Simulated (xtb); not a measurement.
xtb was given this input:
```
$ xtb mol.xyz --gfn 2 --opt vtight --json

# file mol.xyz
9

S      0.00996790     0.01907474     1.69411841
C      0.00766680     1.23887192     0.55843110
C      0.02904679    -1.24028137     0.52010491
C      0.00759365     0.72792435    -0.73458960
C      0.02290758    -0.66520074    -0.71216722
H     -0.02454277     2.29873716     0.83183045
H     -0.01210814    -2.27096932     0.83235093
H      0.01188331     1.36225871    -1.57868438
H     -0.07188133    -1.30783027    -1.63547280
```

### Question
What does this run give for the dipole moment, total energy at the end of the optimisation, HOMO-LUMO gap?

### Answer

The dipole moment is 0.91 D and the total energy at the end of the optimisation comes out as -13.8183 Eh. The HOMO-LUMO gap comes out as 4.10 eV.
